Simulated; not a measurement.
`F[SiH](F)[Si](Cl)(Cl)Cl` → `F[Si](Cl)(Cl)Cl` + `F[SiH]` at 700 K and 1 bar (silylene formation by 1,1-elimination).

Gas-phase electronic energies from the program, PBE0-D4/def2-TZVP geometries. CCSD(T)/CBS is the MP2 limit (def2-TZVPP, def2-QZVPP) plus CCSD(T) − MP2 in def2-TZVPP, frozen cores. This one scheme is used for every species. One conformer a species, not always the lowest.

```
                  species  CCSD(T)/CBS energy (Eh)  H − E (kJ/mol)  S (J/(mol·K))
`F[SiH](F)[Si](Cl)(Cl)Cl`              -2157.97114           144.9          558.4
        `F[Si](Cl)(Cl)Cl`              -1768.43208            80.0          413.1
                 `F[SiH]`               -389.46371            50.0          276.0
```

H − E and S are ideal-gas, rigid-rotor, harmonic terms from PBE0-D4/def2-TZVP, for one conformer and one mirror image of each species. 1 Eh = 2625.50 kJ/mol, R = 8.31446 J/(mol·K).

**Question.** By hand: ΔE, ΔH, ΔS and ΔG.

**Answer.** ΔE = (-1768.43208) + (-389.46371) − (-2157.97114) = 0.07535 Eh = 197.8 kJ/mol. Δ(H − E) = 80.0 + 50.0 − 144.9 = -14.9, so ΔH = 182.9 kJ/mol. ΔS = 413.1 + 276.0 − 558.4 = 130.7 J/(mol·K). ΔG = 182.9 − 700 × (130.7)/1000 = 91.4 kJ/mol.

**Question.** By hand: the equilibrium constant, and the temperature at which ΔG would vanish if ΔH and ΔS stayed fixed.

**Answer.** log₁₀ K = −ΔG/(RT ln 10) = -6.8. ΔG = 0 at ΔH/ΔS = 1399 K.

The number of gas molecules changes by +1, which sets the sign of ΔS. A doubt of 5 kJ/mol in ΔE shifts log₁₀ K by 0.4 here. Other conformers and mirror images would add mixing entropy, several J/(mol·K) or more a flexible species. Modes under 60 cm⁻¹, often nearly free rotors, make the harmonic entropy too high. These are equilibria of isolated gas molecules and say nothing of rates. Largest T1 diagnostic: 0.015 (customary marks: 0.02 for closed shells, 0.045 for open ones).

Wall times of runs on species here (3 to 8 atoms): PBE0-D4/def2-TZVPP single point (3 runs), 0.4 to 5.5 s each on 2 to 4 threads, plus one NVIDIA H100 GPU for one of the runs; PBE0-D4/def2-TZVP vibrational analysis (3 runs), 3.7 s to 2.8 min each on 2 to 4 threads, plus one NVIDIA H100 GPU for one of the runs. They ran on AMD EPYC 7R13 or Intel Xeon Platinum 8488C (where recorded). Some hosts and some GPUs were shared with other jobs. The program was a development build.
